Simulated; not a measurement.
Frontier orbitals of C₄H₁₃FHfN₂Se, SMILES `C[N](C)[Hf]([F])([SeH])[N](C)C`.

Charge 0, multiplicity 1. Correlated methods include outer-core shells of Hf, Se, which these sets cover unevenly. Scalar relativity is left out up to krypton. Hf takes the def2 core potential. Geometry: relaxed with PBE0-D4/def2-TZVP. It is one conformer, not always the lowest. Basis def2-TZVPP.

Orbital energies of one run (eV). Highest occupied ones, from the top: -6.49, -6.76, -7.00, -7.72, -9.31, -9.41, -10.26, -10.58, -10.72, -11.20, -11.22, -11.46, -11.51, -11.94. Empty: -0.36, -0.07, 0.13, 0.22, 0.53, 0.76.

(1) Which functional gave them?
A. B97M-V
B. PBE0
C. ωB97X-V
D. BHLYP

Results:

(1) B. HOMO energies: PBE0 -6.49, B97M-V -5.66, ωB97X-V -8.77, BHLYP -7.53 eV.

Wall time of a run on this molecule: PBE0-D4/def2-TZVP relaxation, 2.2 min. It ran on one NVIDIA H100 GPU, with 4 threads (processor not recorded). Shared GPU; development build.
